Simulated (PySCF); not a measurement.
A series of derivatives of [SiH3]SC1CC12CC2

Parent skeleton `[SiH3:1][S:2][CH:3]1[CH2:4][C:5]12[CH2:6][CH2:7]2`; one hydrogen on atom 6 is replaced by X. Hydrogens on one atom are averaged.

[PySCF: structure optimised with GFN2-xTB; shieldings: GIAO PBE0/pcSseg-1; fast rotation and ring inversion assumed for equivalent nuclei; non-relativistic Hamiltonian; gas phase; one computed conformer]

Scale: 29Si, 13C, 1H against TMS; 33S vs CS2 (reference shieldings calculated alike).

Four derivatives gave (δ, ppm):
```tsv
compound	Si1	S2	C3	C4	C5	C6	C7	H(Si1)	H(C3)
1	-55.8	-153.0	26.0	18.7	28.1	59.8	14.0	4.48	2.40
2	-55.0	-156.1	25.3	17.6	27.2	24.5	11.1	4.57	2.40
3	-55.8	-150.6	24.8	15.6	23.2	27.7	12.8	4.49	2.01
4	-56.7	-146.9	27.9	20.1	28.6	21.3	18.5	4.62	2.28
```

Q: Their substituents are CH2F, CH2OH, OCHO, SH. Which is which?

A: 1: X = OCHO (O=CO[C@@H]1C[C@@]12C[C@@H]2S[SiH3]); 2: X = CH2F (FC[C@@H]1C[C@@]12C[C@@H]2S[SiH3]); 3: X = CH2OH (OC[C@@H]1C[C@]12C[C@H]2S[SiH3]); 4: X = SH ([SiH3]S[C@@H]1C[C@@]12C[C@@H]2S).

Cost: 4 timed runs behind this (PBE0/pcSseg-1 NMR shielding; inputs of 18 to 21 atoms) took 59 to 96 s of wall time each, on one thread of Arm Neoverse N1 or Arm Neoverse V1. The hosts were shared, so the times are rough.
